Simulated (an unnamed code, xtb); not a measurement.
**Relative energy of two isomers of C5H9FOS**

Structure a is `FCS[C@@H]1CCCO1`, a singlet and structure b is `CCC(=S)[C@H](F)OC`, a singlet. Both are isolated molecules in the gas phase, relaxed with r2SCAN-D4/def2-SVP; each stands in its lowest conformer found.

Runs give these differences E(b) − E(a): GFN2-xTB +16.8 kcal/mol; HF/STO-3G +43.4 kcal/mol (at GFN2-xTB geometries); r2SCAN-D4/def2-SVP//GFN2-xTB +6.5 kcal/mol.

Q: Estimate E(b) − E(a) at the level CCSD(T)/def2-SVP + ΔMP2/def2-TZVPP.

A: Calculated at CCSD(T)/def2-SVP + ΔMP2/def2-TZVPP: E(b) − E(a) = +7.4 kcal/mol, so structure a lies lower.

The same difference at several levels:

```
                             level            geometry  E(b) − E(a) (kcal/mol)  departure from the last row (kcal/mol)  job, with rough time for the two
                          GFN2-xTB            GFN2-xTB                     +16.8                                    +9.4                      optimisation
                         HF/STO-3G            GFN2-xTB                     +43.4                                   +36.0              single point, 0.46 s
      r2SCAN-D4/def2-SVP//GFN2-xTB            GFN2-xTB                      +6.5                                    −0.9               single point, 4.2 s
                r2SCAN-D4/def2-SVP  r2SCAN-D4/def2-SVP                      +6.7                                    −0.7                optimisation, 66 s
                       HF/def2-SVP  r2SCAN-D4/def2-SVP                      +2.4                                    −5.0           part of the CCSD(T) run
                      MP2/def2-SVP  r2SCAN-D4/def2-SVP                      +2.6                                    −4.8           part of the CCSD(T) run
                  CCSD(T)/def2-SVP  r2SCAN-D4/def2-SVP                      +1.5                                    −5.9                      single point
CCSD(T)/def2-SVP + ΔMP2/def2-TZVPP  r2SCAN-D4/def2-SVP                      +7.4                                                     single point, 2.2 min
```

As drawn, b has 1 C=S in place of 2 C–S. Structure a has a 5-membered ring, b no ring.

None of the levels shown reverses the order. The largest departure from CCSD(T)/def2-SVP + ΔMP2/def2-TZVPP is that of HF/STO-3G, 36.0 kcal/mol. The last row adds to CCSD(T) the change of the MP2 difference between the two basis sets, here +5.9 kcal/mol, a large step that makes the value less sure.

With thermal terms from frequencies at re-optimised GFN2-xTB minima (ideal gas, soft modes damped towards free rotors, one conformer each, 298.15 K, 1 atm): on the last row, ΔE + ΔZPE = +6.1, ΔH = +6.9, ΔG = +5.4 kcal/mol.

The correlated steps freeze 12 core orbitals. Programs: unnamed code, xtb 6.7.1; the last row on 4 threads of Arm Neoverse V2 on a shared host.

Wall time of the runs with 17 atoms in the input: unnamed code (10 runs), 0.22 to 56 s each. They ran on 4 threads of Arm Neoverse V2. The machines were shared with other jobs. The unnamed code was a development build.
